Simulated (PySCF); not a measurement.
# Ti(II): trigonal bipyramidal complexes compared

All values are computed with PySCF: state-averaged CASSCF of the d shell with SC-NEVPT2, spin-free X2C, triple-zeta basis on the metal and double-zeta on the ligands, mean-field spin-orbit coupling; DFT geometries.

| complex | point group | M–L / Å | L–M–L / ° (cis) | solvent |
| --- | --- | --- | --- | --- |
| [TiCl5]3- | Cs | 2.48–2.63 | 90–122 | water |
| [Ti(NH3)5]2+ | C1 | 2.24–2.30 | 83–120 | water |
| [Ti(H2O)5]2+ | C1 | 2.08–2.20 | 85–122 | water |
| [Ti(CN)5]3- | Cs | 2.22 | 87–120 | water |

(1) Rank by the nephelauxetic ratio at CASSCF level, lowest first.
A. [TiCl5]3-
B. [Ti(NH3)5]2+
C. [Ti(CN)5]3-
D. [Ti(H2O)5]2+

(2) Rank by the spin-orbit constant ζ, lowest first.
A. [Ti(H2O)5]2+
B. [TiCl5]3-
C. [Ti(CN)5]3-
D. [Ti(NH3)5]2+

(3) What are the ground states and moments?

In [Ti(CN)5]3- the metal orbitals mix much with the ligands', for which an active space of the metal shell alone is small.

## Answers

(1) C (0.710), B (0.868), A (0.902), D (0.920).

(2) C (96 cm⁻¹), B (107 cm⁻¹), D (109 cm⁻¹), A (114 cm⁻¹).

(3) 
```tsv
complex	shell	ground state (NEVPT2)	total orbital splitting (CASSCF fit) / cm⁻¹	μeff(300 K) / μB
[TiCl5]3-	d2	3A'	7951	2.88
[Ti(NH3)5]2+	d2	a 2S+1 = 3 state (98 % 3F)	14679	2.86
[Ti(H2O)5]2+	d2	a 2S+1 = 3 state (95 % 3F)	14585	2.85
[Ti(CN)5]3-	d2	3A''	21856	2.86
```

Run times: 4 timed runs behind this (inputs of 6 to 21 atoms) took 12 to 28 s of wall time each, on one thread of Arm Neoverse N1 or Arm Neoverse V1. The hosts were shared with other jobs.
